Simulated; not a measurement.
1,4-dioxane (C4H8O2), SMILES C1COCCO1, in the twist-boat conformation (no centre of inversion), not the chair that the real molecule takes.

Geometry: PBE0-D3(BJ)/def2-SVP. Only the twist-boat was computed; all values below are for it.

Two levels are set side by side: PBE/def2-SVPD and CAM-B3LYP/def2-SVPD. Energy differences of separate SCF runs at the same geometry; the states with an electron removed or added have multiplicity 2 and 2. Differences are taken from unrounded values.

```csv
quantity,CAM-B3LYP,PBE,PBE minus CAM-B3LYP
vertical ionisation energy (eV),9.58,8.75,-0.83
vertical singlet–triplet gap (eV),7.07,5.90,-1.16
```
